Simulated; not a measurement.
Exchange energies: the exact (Fock) value of the Kohn-Sham orbitals and density-functional approximations, in hartree. Species: Ra [Rn] 7s2; Ru29+ [Ne] 3s2 3p3; Po4+ [Hg]; Fr [Rn] 7s1; Th4+ [Rn]. All-electron calculation, non-relativistic Kohn-Sham, exchange-only B88, spin-polarised, spherical densities, point nucleus. Program: a radial shooting solver on a logarithmic mesh with Libxc functionals. Every spin shell is full or empty, so the densities are truly spherical. Functionals are evaluated on that one density, not self-consistently.

functional,Ra,Ru29+,Po4+,Fr,Th4+
exact,-401.264,-83.7015,-372.014,-394.291,-414.705
LDA,-386.47,-77.796,-358.08,-379.69,-399.52
revPBE,-400.07,-83.597,-370.99,-393.11,-413.44
RPBE,-400.19,-83.686,-371.11,-393.23,-413.57
PW91,-401.29,-83.654,-372.10,-394.30,-414.69
PW86,-399.43,-83.963,-370.44,-392.49,-412.75
AM05,-387.18,-78.502,-358.80,-380.39,-400.26
revTPSS,-397.52,-83.144,-368.61,-390.61,-410.82
SCAN,-401.28,-83.900,-372.14,-394.33,-414.70
MS2,-398.43,-83.604,-369.47,-391.51,-411.76
Tao-Mo,-397.78,-83.377,-368.85,-390.86,-411.09
MVS,-401.36,-83.456,-372.24,-394.42,-414.78

Time and hardware: 5 timed runs behind this needed 0.27 to 0.68 s of wall time each (median 0.67 s), on one thread (processor not recorded).
